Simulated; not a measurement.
The numbers below are computed, except where a source is named.
Cf49+, configuration [Kr] 4d10 4f3.

Code: a radial shooting solver on a logarithmic mesh with Libxc functionals. Model: scalar-relativistic Kohn-Sham, LB94 model potential, spin-polarised, spherical densities, finite nucleus; open shells are filled with parallel spins first (spin-orbit coupling, left out, can overturn this in heavy ions); Fermi nuclear charge, rms radius 5.84 fm (estimated from 0.836 A^(1/3) + 0.57 fm).

Energy parts (eV):
kinetic: 1040484.21
electron-nucleus: -2070519.80
Hartree: 189601.89
(The LB94 potential has no energy functional, so no total or exchange-correlation energy is given.)

Orbitals (lengths in bohr, moments of r in powers of bohr; r(max) is where P^2 peaks; r(90%) holds 90 % of the orbital's charge):
| orbital | occ. | eigenvalue (eV) | r(90%) | r(max) |
|---|---|---|---|---|
| 1s down | 1 | -138211.2 | 0.0231 | 0.007204 |
| 1s up | 1 | -138211.2 | 0.0231 | 0.007204 |
| 2s down | 1 | -28380.77 | 0.0813 | 0.04365 |
| 2s up | 1 | -28380.58 | 0.0813 | 0.04365 |
| 2p down | 3 | -23464.96 | 0.0807 | 0.03802 |
| 2p up | 3 | -23464.79 | 0.0807 | 0.03802 |
| 3s up | 1 | -9004.469 | 0.196 | 0.1239 |
| 3s down | 1 | -9003.913 | 0.196 | 0.1239 |
| 3p up | 3 | -7654.167 | 0.207 | 0.1281 |
| 3p down | 3 | -7653.153 | 0.207 | 0.1281 |
| 3d up | 5 | -6604.773 | 0.195 | 0.1050 |
| 3d down | 5 | -6604.195 | 0.195 | 0.1050 |
| 4s up | 1 | -3859.783 | 0.392 | 0.2683 |
| 4s down | 1 | -3852.154 | 0.392 | 0.2684 |
| 4p up | 3 | -3389.478 | 0.422 | 0.2868 |
| 4p down | 3 | -3382.418 | 0.422 | 0.2869 |
| 4d up | 5 | -2979.019 | 0.432 | 0.2844 |
| 4d down | 5 | -2972.057 | 0.433 | 0.2845 |
| 4f up | 3 | -2602.923 | 0.408 | 0.2340 |
| 4f down | 0 | -2596.168 | 0.409 | 0.2338 |
| 5s up | 0 | -2133.173 | 0.676 | 0.4963 |
| 5s down | 0 | -2130.058 | 0.677 | 0.4967 |
| 5p up | 0 | -1930.178 | 0.723 | 0.5319 |
| 5p down | 0 | -1927.346 | 0.724 | 0.5325 |

The highest occupied level is 4f up at -2602.9 eV. The density falls to 0.001 e/bohr^3 at r = 0.87 bohr. The electron density at the nucleus is 1.15e+07 e/bohr^3 (large components only). Summed over all electrons, <r^2> = 2.408 bohr^2, which gives a Langevin (diamagnetic) susceptibility term of -1.91 x 10^-6 cm^3/mol. Spin moment in Bohr magnetons: 3. The spin density at the nucleus is -23.0 e/bohr^3 (1s 0.3, 2s 9.2, 3s -115.1, 4s 82.6).

Time and hardware: the calculation behind this took 0.28 s (wall time) on one thread (processor not recorded).
